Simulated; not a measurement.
All-electron atom: Fm III in [Rn] 5f12. All-electron calculation, Dirac Kohn-Sham, BLYP, spin-unpolarised, spherical densities, finite nucleus; open shells fill j = l - 1/2 first; Fermi nuclear charge, rms radius 5.89 fm. Program: a radial shooting solver on a logarithmic mesh with Libxc functionals.

Normalised radial functions P(r) = r R(r) (large component), r in bohr:

r	6p1/2	5f7/2
0.001761	0.0293	0.0000
0.002425	0.0391	0.0000
0.003313	0.0522	0.0000
0.004563	0.0705	0.0000
0.006234	0.0941	0.0000
0.008516	0.1234	0.0001
0.01173	0.1571	0.0003
0.01602	0.1853	0.0011
0.02189	0.1927	0.0032
0.03014	0.1525	0.0093
0.04118	0.0442	0.0249
0.05626	-0.1201	0.0615
0.07748	-0.2556	0.1391
0.1058	-0.2056	0.2679
0.1458	0.0871	0.4327
0.1991	0.3563	0.5303
0.272	0.2066	0.4147
0.3746	-0.3256	-0.0058
0.5118	-0.5140	-0.5635
0.6992	0.0377	-0.9517
0.9629	0.7896	-0.9794
1.315	0.9922	-0.7506
1.797	0.6862	-0.4678
2.475	0.2866	-0.2394
3.381	0.0724	-0.1013
4.656	0.0088	-0.0302
6.361	0.0005	-0.0057
8.69	0.0000	-0.0005

6p1/2: eigenvalue -50.870 eV, 4 radial nodes at r = 0.0451, 0.135, 0.311, 0.689 bohr, <r> = 1.40 bohr, 90 % of the charge inside 2.03 bohr. 5f7/2: eigenvalue -18.373 eV, 1 radial node at r = 0.373 bohr, <r> = 1.14 bohr, 90 % of the charge inside 1.85 bohr.

Timing: the run behind this took 0.3 s of wall time on one thread (processor not recorded).
